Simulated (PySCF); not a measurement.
Al(H)(OH)2(NH3) (AlH6NO2), SMILES N.[OH][AlH][OH] (of its parts, which are bonded in the computed structure), neutral, multiplicity 1. Atoms are numbered in the order given.

```xyz
10

Al     0.4533     0.3038     0.0000
H      2.0482     0.3700     0.0000
O     -0.3702     0.6357     1.4972
H     -0.2946     1.4564     1.9895
O     -0.3702     0.6357    -1.4972
H     -0.2946     1.4564    -1.9895
N     -0.1012    -1.6445     0.0000
H     -0.6815    -1.7744    -0.8330
H      0.6440    -2.3422     0.0000
H     -0.6815    -1.7744     0.8330
```
Charge 0, spin multiplicity 1.

Geometry: B3LYP-D3(BJ)/def2-SVP. Other conformers were not sampled.

Method: PBE/def2-TZVP run with PySCF.

Computed frontier levels, gap, dipole moment and polarisability:
- highest occupied level = -5.89 eV
- lowest empty level = -0.59 eV
- orbital gap = 5.30 eV
- dipole moment = 2.77 D
- quadrupole, principal values (traceless, Buckingham form, about the centre of nuclear charge) = -11.48, -5.44, 16.92 D·Å
- mean static polarisability = 45.4 bohr³ (6.72 Å³)
- polarisability, principal values = 43.7, 45.4, 47.0 bohr³
